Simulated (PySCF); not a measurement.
O$_{2}$Ti, charge -1, doublet, at a GFN2-xTB geometry (such geometries of metal compounds can be far from the true shape) (the multiplicity is a formal guess).

Input for PySCF:
```python
from pyscf import gto, scf, dft, solvent

mol = gto.Mole()
mol.atom = '''
    Ti    0.170028   -0.138999    0.171159
    O     0.907791    0.388235   -1.209307
    O    -1.375369   -0.005987    0.738619
'''
mol.basis = '6-31g*'
mol.charge = -1
mol.spin = 1
mol.verbose = 4
mol.build()

mf = dft.UKS(mol)
mf.xc = 'm062x'
mf.kernel()
```

Problem. Give the number of basis functions at the level M062X/6-31G* (PySCF).

Solution. 62

Problem. What is the computed <S^2> (M062X/6-31G*)?

Solution. 0.752

Problem. Estimate the nuclear repulsion energy for this input (it depends only on the geometry and the nuclear charges).

Solution. 123.9667 Eh

The <S^2> belongs to the state on which the SCF converged, which isn't shown to be the lowest.
